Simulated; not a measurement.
Cost and result for the atomization energy of C₃H₁₁AlSi, SMILES `C[Si](C)(C)[AlH2]` (16 atoms, 15 bonds).

Z-matrix (Å, degrees):
```
C
Si 1 1.887
H 1 1.093 2 111.5
H 1 1.095 2 110.1 3 119.6
H 1 1.093 2 111.8 3 -120.8
C 2 1.887 1 108.0 3 -61.7
C 2 1.884 1 108.5 3 -179.1
Al 2 2.470 1 110.0 3 58.2
H 6 1.093 2 111.5 1 61.6
H 6 1.093 2 111.8 1 -177.6
H 6 1.095 2 110.1 1 -58.0
H 7 1.093 2 111.4 1 -61.3
H 7 1.095 2 110.5 1 58.6
H 7 1.093 2 111.4 1 178.5
H 8 1.597 2 120.7 1 -58.5
H 8 1.596 2 122.9 1 121.6
```

Total charge 0; spin multiplicity 1. The structure was optimised at the PBE0-D4/def2-TZVP level. Program: an electronic-structure code. All runs use 4 threads of an Arm Neoverse V2 on a shared host. Times are those of one run each, without the atoms' runs, and a repeat can differ threefold. Electronic energies, without spin–orbit coupling; frozen cores. CCSD(T)/CBS adds CCSD(T) − MP2 in def2-TZVPP to the MP2 limit, and its time is that of the two runs behind it. T1 = 0.010. HSE06 is the plane-wave form, built on full-range PBE exchange.

CCSD(T)/CBS is a level of theory with its own doubt, some kJ/mol a heavy atom from the limit and from the frozen cores, so smaller differences don't rank the functionals.

```tsv
level	functions	wall time
LDA (SPW92)/def2-TZVPP	331	2.5 s
revPBE-D4/def2-TZVPP	331	3.7 s
BLYP-D4/def2-TZVPP	331	3.7 s
PBE0-D4/def2-TZVPP	331	6 s
HSE06-D4/def2-TZVPP	331	6 s
r2SCAN-D4/def2-TZVPP (with forces)	331	8.5 s
r2SCANh-D4/def2-TZVPP	331	9.5 s
PBE-QIDH/def2-TZVPP	331	11 s
B2PLYP/def2-TZVPP	331	11 s
CCSD(T)/def2-SVP	133	12 s
MP2/def2-QZVPP	641	55 s
CCSD(T)/def2-TZVPP	331	26 min
CCSD(T)/CBS(def2)	–	26 min
```

(1) What atomization energy does each give, and how far from CCSD(T)/CBS? (An estimate is asked.)

Results:

(1) Computed: 
```
                             level  atomization (kcal/mol)  difference from CCSD(T)/CBS  per bond
            LDA (SPW92)/def2-TZVPP                  1485.1                        149.2       9.9
              revPBE-D4/def2-TZVPP                  1319.7                        -16.2      -1.1
                BLYP-D4/def2-TZVPP                  1322.1                        -13.8      -0.9
                PBE0-D4/def2-TZVPP                  1334.7                         -1.2      -0.1
               HSE06-D4/def2-TZVPP                  1335.3                         -0.6       0.0
r2SCAN-D4/def2-TZVPP (with forces)                  1338.1                          2.2       0.1
             r2SCANh-D4/def2-TZVPP                  1334.6                         -1.3      -0.1
               PBE-QIDH/def2-TZVPP                  1328.5                         -7.4      -0.5
                 B2PLYP/def2-TZVPP                  1319.0                        -16.9      -1.1
                  CCSD(T)/def2-SVP                  1271.1                        -64.8      -4.3
                    MP2/def2-QZVPP                  1325.6                        -10.3      -0.7
                CCSD(T)/def2-TZVPP                  1307.1                        -28.8      -1.9
                 CCSD(T)/CBS(def2)                  1335.9                          0.0       0.0
```

The D4 term adds +13.0 kcal/mol with B3LYP and +7.0 kcal/mol with PBE0; it sums over pairs of atoms, weighted by their polarisabilities, and B3LYP, whose exchange is more repulsive, gets the larger term. At CCSD(T), def2-SVP lies −64.7 kcal/mol from the extrapolated value and def2-TZVPP −28.8 kcal/mol: correlation converges slowly with the basis, and small sets miss more of it in the bonded molecule than in its fragments. From PBE to PBE0 (25 % exact exchange), in def2-TZVPP and without D4, the atomization energy moves by −5.9 kcal/mol: exact exchange takes away binding that semilocal exchange gives to molecules.

B3LYP here is the variant with VWN-RPA as its local correlation; programs differ in this.
